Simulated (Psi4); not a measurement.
HgI, doublet, at a GFN2-xTB geometry (such geometries of metal compounds can be far from the true shape) (the spin is typed, not shown lowest) (core potentials on Hg, I).

Here is a job for Psi4.
```
memory 2 GB

molecule mol {
0 2
Hg   -0.000000   -0.000000   -1.184662
I     0.000000    0.000000    1.788169
}

set {
  basis def2-tzvp
  reference uks
}

energy('b3lyp')
print_variables()
```

Problem. What does this run give for the <S^2>, nuclear repulsion energy, total energy, dipole moment, number of basis functions?

Solution. 
- <S^2>: 0.755
- nuclear repulsion energy: 89.0022 Eh
- total energy: -451.3749 Eh
- dipole moment: 2.37 D
- number of basis functions: 93

These values belong to the state on which the SCF converged, which isn't shown to be the lowest.
